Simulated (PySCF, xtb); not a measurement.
2-ethenoxypropane (C₅H₁₀O), SMILES C=COC(C)C.

GFN2-xTB in xtb at its own geometry gives an orbital gap of 5.08 eV and a dipole moment of 1.82 D.

The structure is a stationary point at B3LYP-D3(BJ)/def2-SVP. One conformer was computed; it need not be the lowest.

What does PySCF with PBE/def2-TZVP give? (The exact figures need the calculation; the answer reports its results.)

gap 4.97 eV (levels -5.25 and -0.28 eV), dipole 1.79 D.
